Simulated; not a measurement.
Results of a calculation; reference values are marked as such.
Ionisation ladder of tellurium, from Te XXIII to Te XLIV. Each ion is in the ground configuration listed by NIST, and IE = E(next ion) - E(this ion). Code: a radial shooting solver on a logarithmic mesh with Libxc functionals. Model: scalar-relativistic Kohn-Sham, PBE, spin-polarised, spherical densities, finite nucleus; open shells are filled with parallel spins first (spin-orbit coupling, left out, can overturn this in heavy ions); Fermi nuclear charge, rms radius 4.7423 fm.

[
 {"species": "Te XXIII", "configuration": "[Ar] 3d10 4s2", "IE, Delta-SCF (eV)": "714.55", "-e(HOMO) (eV)": "698.92", "HOMO": "4s", "<r> HOMO (bohr)": "0.670", "IE, NIST (eV)": "709", "kind": "theory", "error (eV)": "+5.6"},
 {"species": "Te XXIV", "configuration": "[Ar] 3d10 4s1", "IE, Delta-SCF (eV)": "750.32", "-e(HOMO) (eV)": "734.45", "HOMO": "4s up", "<r> HOMO (bohr)": "0.664", "IE, NIST (eV)": "746.1", "kind": "semi-emp.", "error (eV)": "+4.2"},
 {"species": "Te XXV", "configuration": "[Ar] 3d10", "IE, Delta-SCF (eV)": "1308.8", "-e(HOMO) (eV)": "1272.1", "HOMO": "3d", "<r> HOMO (bohr)": "0.287", "IE, NIST (eV)": "1304", "kind": "theory", "error (eV)": "+4.8"},
 {"species": "Te XXVI", "configuration": "[Ar] 3d9", "IE, Delta-SCF (eV)": "1384.0", "-e(HOMO) (eV)": "1346.6", "HOMO": "3d down", "<r> HOMO (bohr)": "0.284", "IE, NIST (eV)": "1377", "kind": "theory", "error (eV)": "+7.0"},
 {"species": "Te XXVII", "configuration": "[Ar] 3d8", "IE, Delta-SCF (eV)": "1460.4", "-e(HOMO) (eV)": "1422.4", "HOMO": "3d down", "<r> HOMO (bohr)": "0.280", "IE, NIST (eV)": "1455", "kind": "theory", "error (eV)": "+5.4"},
 {"species": "Te XXVIII", "configuration": "[Ar] 3d7", "IE, Delta-SCF (eV)": "1537.9", "-e(HOMO) (eV)": "1499.4", "HOMO": "3d down", "<r> HOMO (bohr)": "0.277", "IE, NIST (eV)": "1538", "kind": "theory", "error (eV)": "-0.1"},
 {"species": "Te XXIX", "configuration": "[Ar] 3d6", "IE, Delta-SCF (eV)": "1616.4", "-e(HOMO) (eV)": "1577.5", "HOMO": "3d down", "<r> HOMO (bohr)": "0.274", "IE, NIST (eV)": "1618", "kind": "theory", "error (eV)": "-1.6"},
 {"species": "Te XXX", "configuration": "[Ar] 3d5", "IE, Delta-SCF (eV)": "1719.5", "-e(HOMO) (eV)": "1678.7", "HOMO": "3d up", "<r> HOMO (bohr)": "0.269", "IE, NIST (eV)": "1707", "kind": "theory", "error (eV)": "+12.5"},
 {"species": "Te XXXI", "configuration": "[Ar] 3d4", "IE, Delta-SCF (eV)": "1802.8", "-e(HOMO) (eV)": "1761.4", "HOMO": "3d up", "<r> HOMO (bohr)": "0.266", "IE, NIST (eV)": "1803", "kind": "theory", "error (eV)": "-0.2"},
 {"species": "Te XXXII", "configuration": "[Ar] 3d3", "IE, Delta-SCF (eV)": "1887.3", "-e(HOMO) (eV)": "1845.4", "HOMO": "3d up", "<r> HOMO (bohr)": "0.263", "IE, NIST (eV)": "1889", "kind": "theory", "error (eV)": "-1.7"},
 {"species": "Te XXXIII", "configuration": "[Ar] 3d2", "IE, Delta-SCF (eV)": "1972.8", "-e(HOMO) (eV)": "1930.4", "HOMO": "3d up", "<r> HOMO (bohr)": "0.260", "IE, NIST (eV)": "1979", "kind": "theory", "error (eV)": "-6.2"},
 {"species": "Te XXXIV", "configuration": "[Ar] 3d1", "IE, Delta-SCF (eV)": "2059.3", "-e(HOMO) (eV)": "2016.5", "HOMO": "3d up", "<r> HOMO (bohr)": "0.257", "IE, NIST (eV)": "2066", "kind": "theory", "error (eV)": "-6.7"},
 {"species": "Te XXXV", "configuration": "[Ar]", "IE, Delta-SCF (eV)": "2332.6", "-e(HOMO) (eV)": "2294.9", "HOMO": "3p", "<r> HOMO (bohr)": "0.287", "IE, NIST (eV)": "2309", "kind": "theory", "error (eV)": "+23.6"},
 {"species": "Te XXXVI", "configuration": "[Ne] 3s2 3p5", "IE, Delta-SCF (eV)": "2409.4", "-e(HOMO) (eV)": "2371.9", "HOMO": "3p down", "<r> HOMO (bohr)": "0.285", "IE, NIST (eV)": "2386", "kind": "theory", "error (eV)": "+23.4"},
 {"species": "Te XXXVII", "configuration": "[Ne] 3s2 3p4", "IE, Delta-SCF (eV)": "2485.3", "-e(HOMO) (eV)": "2448.4", "HOMO": "3p down", "<r> HOMO (bohr)": "0.283", "IE, NIST (eV)": "2472", "kind": "theory", "error (eV)": "+13.3"},
 {"species": "Te XXXVIII", "configuration": "[Ne] 3s2 3p3", "IE, Delta-SCF (eV)": "2586.3", "-e(HOMO) (eV)": "2547.2", "HOMO": "3p up", "<r> HOMO (bohr)": "0.280", "IE, NIST (eV)": "2552", "kind": "theory", "error (eV)": "+34.3"},
 {"species": "Te XXXIX", "configuration": "[Ne] 3s2 3p2", "IE, Delta-SCF (eV)": "2665.8", "-e(HOMO) (eV)": "2626.9", "HOMO": "3p up", "<r> HOMO (bohr)": "0.278", "IE, NIST (eV)": "2700", "kind": "theory", "error (eV)": "-34.2"},
 {"species": "Te XL", "configuration": "[Ne] 3s2 3p1", "IE, Delta-SCF (eV)": "2744.2", "-e(HOMO) (eV)": "2705.9", "HOMO": "3p up", "<r> HOMO (bohr)": "0.276", "IE, NIST (eV)": "2788", "kind": "theory", "error (eV)": "-43.8"},
 {"species": "Te XLI", "configuration": "[Ne] 3s2", "IE, Delta-SCF (eV)": "2963.5", "-e(HOMO) (eV)": "2928.3", "HOMO": "3s", "<r> HOMO (bohr)": "0.284", "IE, NIST (eV)": "2954", "kind": "theory", "error (eV)": "+9.5"},
 {"species": "Te XLII", "configuration": "[Ne] 3s1", "IE, Delta-SCF (eV)": "3049.0", "-e(HOMO) (eV)": "3013.3", "HOMO": "3s up", "<r> HOMO (bohr)": "0.282", "IE, NIST (eV)": "3041.0", "kind": "semi-emp.", "error (eV)": "+8.0"},
 {"species": "Te XLIII", "configuration": "[Ne]", "IE, Delta-SCF (eV)": "7119.3", "-e(HOMO) (eV)": "7012.7", "HOMO": "2p", "<r> HOMO (bohr)": "0.102", "IE, NIST (eV)": "7022", "kind": "theory", "error (eV)": "+97.3"},
 {"species": "Te XLIV", "configuration": "[He] 2s2 2p5", "IE, Delta-SCF (eV)": "7336.3", "-e(HOMO) (eV)": "7230.2", "HOMO": "2p down", "<r> HOMO (bohr)": "0.102", "IE, NIST (eV)": "7243", "kind": "theory", "error (eV)": "+93.3"}
]

Reference values: NIST Atomic Spectra Database (exp. = measured, semi-emp. = semi-empirical, theory = theoretical value adopted there). The ionisation energy per charge of the ion left behind rises most, in proportion, at Te XLIII ([Ne]), from 72.595 to 165.57 eV. Open shells are spherical and high-spin; term and fine-structure splittings are not resolved. Spin-orbit splitting is averaged out at the scalar-relativistic level.

Cost: 23 timed runs behind this needed 0.07 to 0.13 s of wall time each (median 0.11 s), on one thread (processor not recorded).
